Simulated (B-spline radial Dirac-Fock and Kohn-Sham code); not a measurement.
**Cf: photoemission with 35.9 eV photons**

System: the free californium atom, configuration [Rn] 5f9 7s2 7p1 (an excited configuration).

Input of the calculation (task.json; shells as n, l, electrons):

```json
{"items": [{
  "Z": 98,
  "q": 0,
  "cfg": [[1, 0, 2], [2, 0, 2], [2, 1, 6], [3, 0, 2], [3, 1, 6], [3, 2, 10], [4, 0, 2], [4, 1, 6], [4, 2, 10], [4, 3, 14], [5, 0, 2], [5, 1, 6], [5, 2, 10], [5, 3, 9], [6, 0, 2], [6, 1, 6], [7, 0, 2], [7, 1, 1]],
  "A": 251,
  "rrms": 5.8435,
  "do": ["binding", "quiet", "photo", "scan"],
  "hv": [21.22, 35.9, 51.8, 80, 144.0, 300, 428.0, 695.0, 1486.9, 2790.0, 5780.0, 9251.7, 12000, 30000, 67300.0, 150000]
}]}
```

Run with: `python xray_run.py task.json out`

The computed values come from a B-spline atomic structure program: independent-particle photoionisation in a Dirac-Hartree-Slater potential with a Latter tail, all multipoles, thresholds from Dirac-Fock ΔSCF. The asymmetry parameter β is from the dipole term alone. Kinetic energies are from the vacuum level. Open shells are spread statistically over j, without multiplet splitting.

The last column is dσ/dΩ = σ/(4π) · [1 − (β/2) P₂(cos θ)] at θ = 0° from the beam of unpolarised light.

```tsv
subshell	electrons	binding (eV)	kinetic (eV)	σ (kb)	β	dσ/dΩ (kb/sr)
5f5/2	3.86	15.41	20.49	2520	1.02	97.9
5f7/2	5.14	13.65	22.25	4290	0.83	200
6p3/2	4	30.82	5.08	?	?	?
7s	2	7.39	28.51	86.4	-0.59	8.92
7p1/2	0.33	4.23	31.67	61.9	1.87	0.309
7p3/2	0.67	3.42	32.48	30.0	1.82	0.210
```

Question: What are σ and β for 6p3/2?

Answer: σ = 7460 kb, the largest of all subshells and 52 % of the total, and β = 1.73, which gives dσ/dΩ = 79.7 kb/sr.

At such low photon energies correlation between channels can change these cross sections by tens of per cent.
